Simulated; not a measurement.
Geometry optimisation, DFT PBE, scalar-relativistic, plane waves, PAW.

Input:

```yaml
accuracy: low
crystal:
  lattice:
    - [7.647167, 0.0, 0.0]
    - [0.0, 7.647167, 0.0]
    - [0.0, 0.0, 7.647167]
  atoms:
    - { symbol: O, position: [0.8355665, 0.7488423, 0.8990624] }
    - { symbol: H, position: [0.8383317, 0.8734767, 0.8766895] }
    - { symbol: H, position: [0.8339877, 0.6969975, 0.7835135] }
    - { symbol: O, position: [0.9390778, 1.0272312, 0.0599544] }
    - { symbol: H, position: [0.879531, 0.9710204, 0.1565797] }
    - { symbol: H, position: [1.0493099, 0.9653968, 0.0517511] }
    - { symbol: O, position: [0.6815144, 0.414961, 0.1462401] }
    - { symbol: H, position: [0.6310581, 0.3227619, 0.2169182] }
    - { symbol: H, position: [0.6016489, 0.5121369, 0.1610815] }
    - { symbol: O, position: [0.4721152, 0.6465692, 0.4928382] }
    - { symbol: H, position: [0.5515045, 0.5499323, 0.4728242] }
    - { symbol: H, position: [0.5465395, 0.7489261, 0.4877362] }
    - { symbol: O, position: [0.4472794, 0.5229546, 0.9535566] }
    - { symbol: H, position: [0.4411785, 0.6183642, 0.8704801] }
    - { symbol: H, position: [0.4773546, 0.4224317, 0.8826162] }
    - { symbol: O, position: [0.4375242, 0.9413468, 0.3527967] }
    - { symbol: H, position: [0.4643698, 1.0438159, 0.283361] }
    - { symbol: H, position: [0.432914, 0.8472881, 0.2680995] }
    - { symbol: O, position: [0.1204893, 0.953616, 0.4692403] }
    - { symbol: H, position: [0.0537793, 0.9956955, 0.3701393] }
    - { symbol: H, position: [0.0571668, 0.9976283, 0.5697147] }
    - { symbol: O, position: [0.181664, 0.5001726, 0.4964918] }
    - { symbol: H, position: [0.1140049, 0.600756, 0.5331953] }
    - { symbol: H, position: [0.1328354, 0.4043376, 0.5633749] }
    - { symbol: O, position: [0.3370146, 0.9787838, 0.9251048] }
    - { symbol: H, position: [0.3859871, 1.0953775, 0.9321425] }
    - { symbol: H, position: [0.41857, 0.9072941, 0.9905254] }
    - { symbol: O, position: [0.9249243, 0.5822246, 0.3052696] }
    - { symbol: H, position: [0.8329514, 0.5271578, 0.3727273] }
    - { symbol: H, position: [0.9667569, 0.4898572, 0.2293735] }
    - { symbol: Li, position: [0.6628675, 0.2327582, 0.6563977] }
    - { symbol: O, position: [0.0700701, 0.3611098, 1.02715] }
    - { symbol: H, position: [0.1124052, 0.2673411, 0.9509465] }
basis:
  ecutwfc: 420.0
kpoints:
  mp_grid: { grid: [1, 1, 1] }
hamiltonian:
  xc: pbe
scf:
  occupations: { method: fermi_dirac, width: 0.02 }
  lower_state_search: "off"
relax:
  f_tol: 0.3
  max_steps: 15
  adjacent_minimum: "off"
```

Launched with:

```bash
$ dft run input.yaml --threads 1 --pin off --max-ram 3072MiB --backend cpu --events-out ev --progress --plain --runs-dir out
```

Question: Where does it end, and by what steps?

Answer: It did not converge within its limit. Limits of this set-up: coarse k mesh, low accuracy level. After 14 steps the energy has fallen by 8.788 eV; Li31 moved furthest, 1.95 Å. Joined: Li31–O32.

| step | energy less start (eV) | largest force component (eV/Å) | accepted |
| --- | --- | --- | --- |
| 0 | 0.0000 | 1.216 | yes |
| 1 | -1.1393 | 1.433 | yes |
| 2 | -1.8900 | 2.771 | yes |
| 3 | -2.8612 | 2.032 | yes |
| 4 | -3.7456 | 2.851 | yes |
| 5 | -4.6273 | 2.245 | yes |
| 6 | -5.3707 | 2.480 | yes |
| 7 | -6.0096 | 1.940 | yes |
| 8 | -6.6082 | 1.204 | yes |
| 9 | -7.1656 | 1.055 | yes |
| 10 | -7.6578 | 0.785 | yes |
| 11 | -7.8739 | 1.913 | yes |
| 12 | -8.2851 | 1.094 | yes |
| 13 | -8.5766 | 1.265 | yes |
| 14 | -8.7876 | 1.691 | yes |

```xyz
33
Lattice="7.6472 0.0000 0.0000 0.0000 7.6472 0.0000 0.0000 0.0000 7.6472" Properties=species:S:1:pos:R:3
O 5.972 6.093 6.326
H 6.385 6.618 7.051
H 6.698 5.484 6.048
O 7.331 7.324 0.853
H 7.272 6.442 1.302
H 8.241 7.337 0.461
O 4.752 3.257 1.634
H 4.320 2.395 1.832
H 4.293 3.585 0.818
O 4.577 4.683 4.307
H 4.129 4.312 3.517
H 4.773 5.612 4.053
O 3.618 3.787 6.766
H 3.793 4.422 6.022
H 2.647 3.593 6.657
O 3.622 7.083 2.328
H 3.324 8.036 2.444
H 2.852 6.697 2.876
O 0.980 7.335 3.541
H 0.402 7.764 2.883
H 0.873 7.857 4.353
O 1.479 3.286 4.254
H 0.951 3.816 3.620
H 0.908 3.197 5.057
O 2.316 7.510 7.207
H 2.689 8.407 7.077
H 3.027 7.022 7.682
O 7.362 4.531 1.898
H 6.483 4.176 2.145
H 7.520 4.079 1.040
Li 5.798 3.076 6.276
O -0.090 3.048 6.679
H 0.186 2.251 7.175
```

Run time: 42 s on 1 thread of Arm Neoverse V2, on a shared host, peak memory 0.43 GiB.
